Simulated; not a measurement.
Total energies of Au(CO)(SH) (CHAuOS) from the program at PBE-D4/def2-TZVP, gas phase (1 Eh = 27.2114 eV = 2625.5 kJ/mol). The reference geometry is relaxed at PBE-D4/def2-TZVP.

```xyz
5

Au    0.1004    0.0788    0.2247
C    -1.6964    0.7244    0.3281
O    -2.7765    1.1031    0.3713
S     2.2435   -0.6668    0.1503
H     2.1289   -1.2394   -1.0744
```

| state | geometry | energy (Eh) |
| --- | --- | --- |
| charge 0 singlet | reference | -647.73716 |
| charge 1 doublet | reference | -647.40856 |
| charge 1 doublet | relaxed at PBE-D4/def2-TZVP | -647.41056 |
| free Au atom (doublet) | – | -135.74600 |
| free C atom (triplet) | – | -37.79597 |
| free O atom (triplet) | – | -75.00967 |
| free S atom (triplet) | – | -397.93833 |
| free H atom (doublet) | – | -0.49962 |

In the def2 sets Au takes a core potential; there is no spin–orbit coupling.

Q: Work out the vertical ionisation energy to the doublet.

A: E(charge 1 doublet) − E(charge 0 singlet) = -647.40856 − (-647.73716) = 0.32860 Eh = 8.94 eV. For comparison, −ε of the highest occupied level is 5.83 eV at this level, 3.11 eV less.

Q: How much does the charge 1 doublet relax, and what is the adiabatic ionisation energy?

A: Relaxation: -647.40856 − (-647.41056) = 0.00200 Eh = 0.05 eV. Adiabatic ionisation energy: 0.32660 Eh = 8.89 eV, without zero-point energy. 

Q: What is the binding energy per atom against free atoms?

A: Atoms: 1 × (-135.74600) + 1 × (-37.79597) + 1 × (-75.00967) + 1 × (-397.93833) + 1 × (-0.49962) = -646.98959 Eh. Binding: -646.98959 − (-647.73716) = 0.74757 Eh = 20.34 eV, or 4.07 eV for each of 5 atoms (no zero-point energy, no counterpoise term).

Time and hardware: 3 timed runs behind this (PBE-D4/def2-TZVP single point; inputs of 5 atoms) needed 1.1 to 1.9 s of wall time each, on 4 threads of Arm Neoverse V2. Launch command: `dft run in.yaml --threads 4 --pin off --events-out ev --progress --plain --max-ram 3916MiB`. The hosts were shared, so the times are rough. The program was a development build.
